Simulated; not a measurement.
Results of a calculation; reference values are marked as such.
Question: Ionisation of Cm2+, [Rn] 5f8, to Cm3+, [Rn] 5f7, under several functionals. Non-relativistic Kohn-Sham, spin-polarised, spherical densities, point nucleus; open shells are filled with parallel spins first (spin-orbit coupling, left out, can overturn this in heavy ions); a radial shooting solver on a logarithmic mesh with Libxc functionals. Known Delta-SCF values: SOGGA 27.672 eV; Tao-Mo meta-GGA 27.267 eV. What does LDA (Slater exchange, Perdew-Wang correlation) give, and what is its highest occupied eigenvalue?

Answer: 28.137 eV by Delta-SCF; the 5f eigenvalue is -20.946 eV. NIST: 20.1 eV (semi-empirical).

Beside tabulated values, note that relativity, absent from the non-relativistic runs, is large for the heavy elements.

Time and hardware: 14 timed runs behind this needed 0.29 to 0.36 s of wall time each (median 0.34 s), on one thread (processor not recorded).
